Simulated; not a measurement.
Problem. Method: scalar-relativistic Kohn-Sham, LB94 model potential, spin-unpolarised, spherical densities, finite nucleus; Fermi nuclear charge, rms radius of each element as measured or else 0.836 A^(1/3) + 0.57 fm; computed with a radial shooting solver on a logarithmic mesh with Libxc functionals. Response by self-consistent Sternheimer equations with the Hartree and adiabatic LDA kernel, the relativistic mass of each level held fixed and spin-orbit coupling left out. For heavy and open-shell atoms this level of theory can miss by tens of per cent. Rank Tl, Mo, Ho3+, Pa, Rb, Mo+, Lu2+, Se+, Fr (NIST ground configurations) by static dipole polarisability, largest first.

Solution. Fr 159.1, Rb 154.8, Pa 122.3, Mo 58.58, Tl 46.24, Lu2+ 22.75, Mo+ 18.91, Se+ 13.74, Ho3+ 5.020 bohr^3.

Run times: 9 timed runs behind this needed 1.3 to 3.5 s of wall time each (median 2.1 s), on one thread (processor not recorded).
